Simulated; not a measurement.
Si2+, 12 electrons, occupied as [Ne] 4s2 (not the ground configuration). Calculated with a radial shooting solver on a logarithmic mesh with Libxc functionals: non-relativistic Kohn-Sham, exchange-only r2SCAN, spin-unpolarised, spherical densities, point nucleus; meta-GGA in the generalised Kohn-Sham scheme.

Radial electron density D(r) = 4 pi r^2 rho(r):

```
   r/bohr * D(r) (the largest magnitude, 15.8, reaches the edge; | marks zero)
 0.008942 |    *
  0.01016 |     *
  0.01155 |      *
  0.01323 |        *
  0.01504 |          *
  0.01709 |             *
  0.01943 |                *
  0.02226 |                    *
   0.0253 |                       *
  0.02875 |                            *
  0.03268 |                                *
  0.03744 |                                     *
  0.04255 |                                          *
  0.04836 |                                              *
  0.05497 |                                                  *
  0.06298 |                                                     *
  0.07157 |                                                      *
  0.08135 |                                                      *
  0.09246 |                                                    *
   0.1059 |                                                 *
   0.1204 |                                            *
   0.1368 |                                        *
   0.1555 |                                    *
   0.1782 |                                 *
   0.2025 |                                 *
   0.2302 |                                  *
   0.2616 |                                      *
   0.2997 |                                          *
   0.3406 |                                              *
   0.3871 |                                                *
     0.44 |                                                *
   0.5041 |                                            *
   0.5729 |                                      *
   0.6512 |                               *
   0.7401 |                       *
   0.8479 |               *
   0.9637 |         *
    1.095 |     *
    1.245 |  *
    1.426 | *
    1.621 |*
    1.842 *
    2.094 *
    2.399 *
    2.726 |*
    3.099 |*
    3.522 | *
    4.035 | *
    4.586 | *
    5.212 |*
    5.924 |*
    6.787 *
    7.714 *
    8.767 *
    9.964 *
    11.42 *
```

D(r) has 3 maxima, at r = 0.0751, 0.406, 4.00 bohr, and minima at 0.196, 2.21 bohr, inside which lie 2.20, 10.22 electrons.

Time and hardware: the calculation behind this needed 0.05 s on one thread of Arm Neoverse V2. The host was shared, so the time is rough.
